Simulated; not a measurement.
A made-up structure of CH$_{2}$B$_{2}$O, singlet:

O1  (0.032, 0.615, -1.098)
B2  (-0.010, -0.256, -0.265)
B3  (-0.065, -1.406, 0.598)
C4  (-0.007, -0.047, 1.047)
H5  (0.015, 0.144, -1.804)
H6  (0.034, 0.950, 1.523)
(Å)

It is relaxed with PBE-D4/def2-SVP and then PBE0-D4/def2-TZVP. Atoms count as bonded within 1.22 times the sum of their covalent radii (H–H: 0.88 Å). The end point is not checked to be a true minimum.

Problem. Does its bonding change? (A judgement: the text doesn't fix the answer.)

Solution. By the calculation: No: no bond forms or breaks.

Where it ends: The first stage lowers the energy by 3.19 eV in 7 steps. It ends as CH₂B₂O ([OH][B]1[B][CH]1):
```xyz
6
angstrom
O 0.0327 0.5934 -1.3649
B -0.0086 -0.2320 -0.3226
B -0.0614 -1.3161 0.7620
C -0.0092 -0.0655 1.2915
H 0.0184 0.1719 -2.2277
H 0.0281 0.8483 1.8617
```

Labels in which every atom is bracketed show which atoms are joined, not bond orders.

For scale, one of the runs: PBE0-D4/def2-TZVP relaxation, 136 basis functions, launched by `dft run in.yaml --threads 2 --pin off --events-out ev --progress --plain --max-ram 4352MiB`. The run took about 15 s on 2 CPU threads of an Arm Neoverse V1 (shared host).
